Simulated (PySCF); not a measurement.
HCl$_{4}$Si$_{2}$, charge +1, singlet, at a GFN2-xTB geometry (a state made from the parent by changing its charge). Base run: PBE0/6-31G run with PySCF.

PySCF was given this input:
```python
from pyscf import gto, scf, dft, solvent

mol = gto.Mole()
mol.atom = '''
    Cl    1.881440   -2.020073   -0.393520
    Si    1.056413   -0.250167   -0.200565
    Cl    2.300462    1.222811    0.158836
    Si   -1.341391   -0.008769   -0.358511
    Cl   -2.119169   -0.886818    1.246068
    Cl   -1.729820    1.938485   -0.456753
    H    -1.669808   -0.699784   -1.601647
'''
mol.basis = '6-31g'
mol.charge = 1
mol.spin = 0
mol.verbose = 4
mol.build()

mf = dft.RKS(mol)
mf.xc = 'pbe0'
mf.kernel()
mf.analyze()
```

Each row names what was changed in the base input (with any setting that the change needs).

```
change                                                   ΔE vs base (kJ/mol)  HOMO-LUMO gap (eV)
-------------------------------------------------------  -------------------  ------------------
base                                                                    0.00                4.65
model = IEF-PCM; solvent = n-hexane; lebedev_order = 41               -110.1                4.80
model = IEF-PCM; solvent = tetrahydrofuran                            -212.4                4.98
model = IEF-PCM; solvent = n-hexane; vdw_scale = 1.0                     ___                 ___
model = IEF-PCM; solvent = 2-propanol                                 -235.3                5.03
model = IEF-PCM; solvent = n-hexane; r_probe = 0.5                     -87.4                4.73
model = IEF-PCM; solvent = n-hexane; lebedev_order = 11                  ___                4.79
model = COSMO; solvent = n-hexane                                      -90.6                4.79
model = C-PCM; solvent = n-hexane                                     -115.0                4.83
model = SS(V)PE; solvent = n-hexane                                   -108.0                4.79
model = IEF-PCM; solvent = water                                      -246.4                5.06
model = IEF-PCM; solvent = n-hexane                                      ___                4.79
```

Q: Complete the blanks.

A: 
- model = IEF-PCM; solvent = n-hexane; vdw_scale = 1.0, ΔE vs base (kJ/mol): -149.4
- model = IEF-PCM; solvent = n-hexane; vdw_scale = 1.0, HOMO-LUMO gap (eV): 4.89
- model = IEF-PCM; solvent = n-hexane; lebedev_order = 11, ΔE vs base (kJ/mol): -112.0
- model = IEF-PCM; solvent = n-hexane, ΔE vs base (kJ/mol): -110.6

The base is the gas phase, so ΔE is the electrostatic part of solvation at a fixed geometry, without cavity and dispersion terms.
